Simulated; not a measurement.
A nudged elastic band was laid between two geometries of C2H6O2SSi (12 atoms, charge 0, multiplicity 1).

Computed with an electronic-structure code, RKS B3LYP-D4/STO-3G.

```json
{
 "movable images": "5",
 "climbing image": "yes",
 "spring": "5.0 eV/Å²",
 "optimiser": "quadratic models (default)",
 "start path": "IDPP",
 "force threshold": "0.05 eV/Å",
 "iteration limit": "60",
 "end points": "relaxed"
}
```

First end point:

```xyz
12
Properties=species:S:1:pos:R:3
C 0.101 -1.785 1.070
C -0.561 -0.635 0.901
Si -0.093 0.646 -0.386
O 1.488 0.321 -0.961
O -1.053 0.594 -1.800
S -0.399 2.563 0.493
H 0.979 -2.047 0.461
H -0.184 -2.535 1.821
H -1.430 -0.438 1.545
H 2.067 0.247 -0.122
H -0.685 -0.208 -2.319
H -0.152 3.222 -0.670
```

Last end point:

```xyz
12
Properties=species:S:1:pos:R:3
C -0.039 -0.782 2.015
C -0.600 -0.857 0.803
Si -0.129 0.230 -0.637
O 0.794 -0.564 -1.846
O -1.581 0.620 -1.442
S 0.950 1.897 0.176
H 0.743 -0.047 2.253
H -0.328 -1.441 2.845
H -1.379 -1.615 0.639
H 1.647 -0.870 -1.373
H -1.283 0.988 -2.349
H 1.283 2.385 -1.050
```

Question: What changes between the two ends?

Answer: No bond is made or broken. The dihedral C1–C2–Si3–S6 goes from -142 to -17°.

Question: What energy profile does the band end with?

Answer: The run converged. The highest image is number 2 of 0 to 6, 2.3 kJ/mol above the first end and 4.8 kJ/mol above the last; the last end lies 2.6 kJ/mol below the first. A vibrational analysis at the climbing image gives 2 clearly imaginary modes (77i, 45i cm⁻¹): a point of higher order, so a lower path passes nearby. Limits of this set-up: minimal basis.

| image | path coordinate (Å) | energy (kJ/mol) | dihedral C1–C2–Si3–S6 (°) |
| --- | --- | --- | --- |
| 0 | 0.00 | 0.0 | -142 |
| 1 | 0.96 | 1.4 | -118 |
| 2 | 1.90 | 2.3 | -95 |
| 3 | 2.68 | 1.7 | -76 |
| 4 | 3.44 | 0.1 | -56 |
| 5 | 4.21 | -1.7 | -37 |
| 6 | 4.98 | -2.6 | -17 |

Question: What is the geometry of the highest image?

Answer: 
```xyz
12
Properties=species:S:1:pos:R:3:forces:R:3
C 0.219 -1.571 1.436 -0.01 0.00 0.01
C -0.634 -0.718 0.860 0.00 0.01 -0.01
Si -0.168 0.524 -0.462 0.00 0.00 0.00
O 1.133 -0.001 -1.443 0.00 0.00 0.00
O -1.438 0.694 -1.596 0.00 -0.01 0.00
S 0.216 2.367 0.558 0.00 0.00 0.00
H 1.286 -1.611 1.173 0.00 0.00 -0.01
H -0.089 -2.287 2.210 0.00 0.00 0.00
H -1.685 -0.743 1.183 0.00 0.00 0.00
H 1.869 -0.294 -0.798 0.00 0.01 0.00
H -0.973 0.510 -2.489 0.00 0.01 0.00
H 0.343 3.075 -0.597 0.00 0.00 0.00
```

The band took 16 iterations and about 4 core-minutes.

Run time: 3.6 min on 1 thread of Intel(R) Xeon(R) Platinum 8275CL CPU @ 3.00GHz (Skylake/Cascade Lake) (shared host), peak memory 0.15 GiB.
